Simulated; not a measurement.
Values are calculated unless marked as measured or tabulated.
Q: Numerical settings for the seaborgium ion Sg+, [Rn] 5f14 6d3 7s2. Code: a radial shooting solver on a logarithmic mesh with Libxc functionals. Model: scalar-relativistic Kohn-Sham, BLYP, spin-unpolarised, spherical densities, finite nucleus; Fermi nuclear charge, rms radius 5.97 fm (estimated from 0.836 A^(1/3) + 0.57 fm). The defaults (mesh step 0.008 in ln r, mesh end at 40 bohr or more with all orbitals vanishing there, Anderson mixing 0.5 over 9 steps, residual threshold near 1e-9 with the energy settled to 1e-9 hartree or 1e-11 of itself, here a cap of 76 iterations) give E = -40455.630 hartree and 6d at -11.716 eV in 15 iterations. Run on one thread of a shared host, so times are rough (Arm Neoverse N1): 0.25 s of CPU time, 0.25 s wall, 15 iterations on 2398 mesh points. One setting is changed at a time: mesh step in ln r 0.02; mesh step in ln r 0.12; mesh step in ln r 0.03; mesh end (bohr) 5; mesh end (bohr) 2; residual threshold 1e-13; residual threshold 1e-16; mixing 0.05; linear mixing, mixing 0.5; linear mixing, mixing 0.8; mixing history 3; iteration cap 5. Which runs fail to converge, and which converge to a wrong energy?

A: Not converged within the cap: mesh step in ln r 0.12; residual threshold 1e-16; linear mixing, mixing 0.8; iteration cap 5. Settled on a wrong energy, with an occupied level pushed above zero by the early mesh end: mesh end (bohr) 2 (+20.1 hartree). Apart from these: settings that end as converged yet miss the energy by more than 1 mhartree: mesh end (bohr) 5 (+0.0975 hartree).
